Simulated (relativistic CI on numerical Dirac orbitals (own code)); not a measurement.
Energy levels of Rg⁷⁸⁺

These numbers are calculated, not measured: Dirac-Coulomb-Breit CI, orbitals from a KLI potential per configuration, model QED, unscaled Slater integrals (own radial code, finite nucleus).

CI space (outside the closed core [Ar] 3d10): 4s²4p³, 4s²4p²4d, 4s4p⁴, 4s²4p4d², 4s²4p²4f, 4p⁵, 4s4p³4d, 4s²4p4f², 4s4p³4f, 4s²4p4d4f, 4p³4d², 4s4p²4d², 4p³4f², 4p⁴4d, 4s4p²4d4f, 4p⁴4f. Levels of other configurations are missing.

The lowest level is 4s²4p³ ²P°3/2, with 49 % of that term; Hund's rules for 4s²4p³ give ⁴S° with J = 3/2, of which the calculation keeps J, while another term leads.

```csv
No.,Configuration,Term,J,E (eV),%,Landé g,jj configuration (%)
1,4s²4p³,²P°,3/2,0.00,49,1.324,4p3/2 (100)
2,4s²4p²4d,²D,3/2,294.97,43,0.781,4p1/2^2 4d3/2 (100)
3,4s²4p²4d,²D,5/2,471.95,37,1.189,4p1/2^2 4d5/2 (100)
4,4s²4p²4f,²F°,5/2,786.01,42,0.844,4p1/2^2 4f5/2 (100)
5,4s²4p²4f,²F°,7/2,842.69,38,1.131,4p1/2^2 4f7/2 (100)
6,4s²4p³,⁴S°,3/2,888.58,55,1.454,4p1/2 4p3/2^2 (100)
7,4s²4p³,²D°,5/2,897.54,99,1.183,4p1/2 4p3/2^2 (99)
8,4s²4p³,²P°,1/2,909.93,100,0.644,4p1/2 4p3/2^2 (100)
9,4s4p⁴,⁴P,5/2,1099.71,66,1.452,4s 4p3/2^2 (97)
10,4s4p⁴,²S,1/2,1127.56,62,1.995,4s 4p3/2^2 (94)
11,4s4p⁴,²P,3/2,1129.15,47,1.175,4s 4p3/2^2 (89)
12,4s²4p²4d,⁴F,5/2,1180.59,46,0.956,4p1/2 4p3/2 4d3/2 (99)
13,4s²4p²4d,⁴D,1/2,1182.59,80,0.190,4p1/2 4p3/2 4d3/2 (99)
14,4s²4p²4d,⁴F,3/2,1182.69,40,0.883,4p1/2 4p3/2 4d3/2 (98)
15,4s²4p²4d,²G,7/2,1190.45,57,1.004,4p1/2 4p3/2 4d3/2 (99)
16,4s²4p²4d,²D,5/2,1218.48,39,1.133,4p1/2 4p3/2 4d3/2 (98)
17,4s²4p²4d,²D,3/2,1223.69,36,1.182,4p1/2 4p3/2 4d3/2 (91)
18,4s²4p²4d,²P,1/2,1224.63,39,1.668,4p1/2 4p3/2 4d3/2 (95)
19,4s²4p²4d,⁴D,7/2,1342.74,49,1.302,4p1/2 4p3/2 4d5/2 (100)
20,4s²4p²4d,²G,9/2,1353.17,65,1.173,4p1/2 4p3/2 4d5/2 (100)
21,4s²4p²4d,²P,3/2,1356.34,48,1.316,4p1/2 4p3/2 4d5/2 (99)
22,4s²4p²4d,²F,5/2,1359.85,39,1.099,4p1/2 4p3/2 4d5/2 (99)
23,4s²4p²4d,⁴P,5/2,1376.11,42,1.294,4p1/2 4p3/2 4d5/2 (98)
24,4s²4p²4d,²F,7/2,1379.47,68,1.133,4p1/2 4p3/2 4d5/2 (99)
25,4s²4p²4d,²D,3/2,1383.90,60,0.935,4p1/2 4p3/2 4d5/2 (99)
26,4s²4p²4d,²P,1/2,1385.97,55,1.216,4p1/2 4p3/2 4d5/2 (99)
27,4s4p³4d,⁴D°,5/2,1390.80,29,1.232,4s 4p3/2 4d3/2 (98)
28,4s4p³4d,⁴D°,3/2,1391.74,30,1.232,4s 4p3/2 4d3/2 (98)
29,4s4p³4d,⁴P°,1/2,1392.42,48,2.264,4s 4p3/2 4d3/2 (99)
30,4s4p³4d,²F°,7/2,1400.98,27,1.207,4s 4p3/2 4d3/2 (98)
31,4s4p³4d,²D°,3/2,1417.66,34,1.005,4s 4p3/2 4d3/2 (93)
32,4s4p³4d,²F°,5/2,1425.31,36,0.922,4s 4p3/2 4d3/2 (95)
33,4s4p³4d,⁴D°,1/2,1427.03,44,0.534,4s 4p3/2 4d3/2 (95)
34,4s²4p4d²,⁴G°,5/2,1482.62,48,0.758,4p1/2 4d3/2^2 (95)
35,4s²4p4d²,²P°,1/2,1516.98,48,0.638,4p1/2 4d3/2^2 (95)
36,4s²4p4d²,²D°,3/2,1526.63,40,0.804,4p1/2 4d3/2^2 (93)
37,4s4p³4d,⁴F°,9/2,1550.29,51,1.325,4s 4p3/2 4d5/2 (99)
38,4s4p³4d,²D°,5/2,1568.41,29,1.358,4s 4p3/2 4d5/2 (98)
39,4s4p³4d,²F°,7/2,1576.66,31,1.248,4s 4p3/2 4d5/2 (96)
40,4s4p³4d,²D°,3/2,1579.64,37,1.110,4s 4p3/2 4d5/2 (96)
41,4s4p³4d,⁴D°,7/2,1588.04,35,1.213,4s 4p3/2 4d5/2 (93)
42,4s4p³4d,²P°,1/2,1598.61,50,0.732,4s 4p3/2 4d5/2 (98)
43,4s4p³4d,²P°,3/2,1602.29,32,1.324,4s 4p3/2 4d5/2 (93)
44,4s4p³4d,²D°,5/2,1607.18,35,1.105,4s 4p3/2 4d5/2 (92)
45,4s²4p4d²,⁴G°,7/2,1647.70,43,1.000,4p1/2 4d3/2 4d5/2 (83)
```

Energies count from the lowest computed level; ° marks odd parity. Filled j subshells are mostly left out of the jj labels.

The mean weight of the leading LS term, summed over parents, in these 45 levels is 47 %, and that of the leading jj configuration (from the same eigenvectors) 97 %, so jj coupling describes them better and the LS labels are nominal.

At this charge energies of transitions that change n are usually good to better than 1 %, and those within a shell (Δn = 0) to a few per cent.

LS names give the leading component of a level, which can be under half, so a name can repeat, a term be missing and a line seem to break the LS rules.

Cost: the calculation behind this took 0.8 s (wall time) on one thread (processor not recorded).
